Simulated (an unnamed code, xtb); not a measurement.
# Two isomers of C6H8F2

Structure X: `F[C@@H]1CC=C[C@@H](F)C1`, a singlet. Structure Y: `C/C=C(F)/C(C)=C/F`, a singlet. Both are isolated molecules in the gas phase, relaxed with B3LYP/def2-SVP; the shapes shown needn't be the lowest conformers.

X (Å):

```xyz
16

C    -0.7706   -0.8710    1.3134
C    -1.5338    0.4479    1.3062
C    -0.6236    1.6102    1.0074
C     0.5993    1.4756    0.4766
C     1.1861    0.1378    0.1145
C     0.1461   -0.9779    0.1043
F    -1.6719   -1.9273    1.3154
F     2.1872   -0.1831    1.0437
H    -0.1648   -0.9495    2.2331
H    -2.3336    0.3839    0.5437
H    -2.0480    0.5994    2.2699
H    -1.0000    2.6115    1.2430
H     1.2274    2.3550    0.3048
H     1.6883    0.1952   -0.8672
H    -0.4599   -0.9064   -0.8153
H     0.6565   -1.9529    0.0939
```

Y (Å):

```xyz
16

C    -2.0867    1.7737    1.0019
C    -1.0778    0.9380    0.2766
C    -0.9611    0.8549   -1.0585
C     0.0020    0.0577   -1.8220
C     1.0079   -0.7909   -1.0902
C    -0.0401    0.1067   -3.1647
F    -1.8107    1.5740   -1.8354
F     0.8093   -0.5958   -3.9256
H    -1.5932    2.5057    1.6651
H    -2.7288    1.1498    1.6482
H    -2.7330    2.3235    0.3044
H    -0.3790    0.3470    0.8726
H     1.6535   -1.3223   -1.8006
H     0.5083   -1.5377   -0.4514
H     1.6470   -0.1751   -0.4362
H    -0.7439    0.7009   -3.7491
```

Quicker runs give these differences E(Y) − E(X): GFN2-xTB +20.3 kcal/mol; HF/STO-3G +33.2 kcal/mol (at GFN2-xTB geometries); r2SCAN-D4/def2-SVP +13.5 kcal/mol (at GFN2-xTB geometries).

Problem. Estimate E(Y) − E(X) at the level CCSD(T)/def2-SVP + ΔMP2/def2-TZVPP.

Solution. Calculated at CCSD(T)/def2-SVP + ΔMP2/def2-TZVPP: E(Y) − E(X) = +17.4 kcal/mol, so structure X lies lower.

How the difference moves with the method:

```
                             level        geometry  E(Y) − E(X) (kcal/mol)  departure from the last row (kcal/mol)  job, with rough time for the two
                          GFN2-xTB        GFN2-xTB                     +20.3                                    +2.8                      optimisation
                         HF/STO-3G        GFN2-xTB                     +33.2                                   +15.8              single point, 0.44 s
                r2SCAN-D4/def2-SVP        GFN2-xTB                     +13.5                                    −3.9               single point, 4.5 s
                    B3LYP/def2-SVP  B3LYP/def2-SVP                     +11.5                                    −6.0                optimisation, 36 s
                       HF/def2-SVP  B3LYP/def2-SVP                     +18.0                                    +0.5           part of the CCSD(T) run
                      MP2/def2-SVP  B3LYP/def2-SVP                     +16.9                                    −0.5           part of the CCSD(T) run
                  CCSD(T)/def2-SVP  B3LYP/def2-SVP                     +16.1                                    −1.4                      single point
CCSD(T)/def2-SVP + ΔMP2/def2-TZVPP  B3LYP/def2-SVP                     +17.4                                                     single point, 2.3 min
```

As drawn, Y has 1 C=C in place of 2 C–C. Structure X has a 6-membered ring, Y no ring.

None of the levels shown reverses the order. The largest departure from CCSD(T)/def2-SVP + ΔMP2/def2-TZVPP is that of HF/STO-3G, 15.8 kcal/mol. The last row adds to CCSD(T) the change of the MP2 difference between the two basis sets, here +1.4 kcal/mol.

With thermal terms from frequencies at re-optimised GFN2-xTB minima (ideal gas, soft modes damped towards free rotors, one conformer each, 298.15 K, 1 atm): on the last row, ΔE + ΔZPE = +15.1, ΔH = +16.4, ΔG = +13.6 kcal/mol.

The correlated steps freeze 8 core orbitals. Mirror images aren't counted in ΔG. Codes used: unnamed code, xtb 6.7.1; the last row on 4 threads of Arm Neoverse V1 on a shared host.

Wall-clock times with 16 atoms in the input: unnamed code (10 runs), 0.22 to 56 s each. They ran on 4 threads of Arm Neoverse V1. The times give a sense of scale. The machines were shared with other jobs. The unnamed code was a development build.
